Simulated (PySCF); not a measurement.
**Rn⁺ (radon, charge +1): UHF calculation**

Configuration: [Xe] 4f14 5d10 6s2 6p5, 2P determinant. Calculation: PySCF 2.14, in cc-pVTZ-PP with ECP60MDF (5s4p3d1f, 39 functions); a scalar-relativistic core potential.

```
Total energy                                                  : -287.144288 hartree
One-electron energy                                           : -490.7322 hartree
Hartree (Coulomb) energy                                      : 222.8416 hartree
Exchange energy                                               : -19.2538 hartree
⟨S²⟩                                                          : 0.7571
⟨L²⟩                                                          : 2.031
Sum of ⟨r⟩                                                    : 33.40 bohr
Sum of ⟨r²⟩                                                   : 59.59 bohr²
Traceless quadrupole moment −½Σ⟨3z² − r²⟩ along its main axis : 2.42 e·bohr²
Time after the integrals                                      : 0.13 s of wall time on 1 thread of Neoverse-V2 (shared host)
```

| shell | electrons | mean orbital energy (hartree) | spread (hartree) | rms radius, mean of both spins (bohr) |
| --- | --- | --- | --- | --- |
| 5s α | 1 | -8.68172 | 0 | 0.829 |
| 5s β | 1 | -8.67201 | 0 | 0.829 |
| 5p α | 3 | -5.89167 | 0.02714 | 0.933 |
| 5p β | 3 | -5.88366 | 0.00666 | 0.933 |
| 5d α | 5 | -2.44168 | 0.03169 | 1.15 |
| 5d β | 5 | -2.43329 | 0.01640 | 1.15 |
| 6s α | 1 | -1.43172 | 0 | 1.99 |
| 6s β | 1 | -1.34199 | 0 | 1.99 |
| 6p α | 3 | -0.76166 | 0.06024 | 2.52 |
| 6p β | 2 | -0.72157 | 0 | 2.52 |

Energies and moments cover only the electrons outside the core potential. Spin-orbit coupling, absent here, splits the open shell strongly.
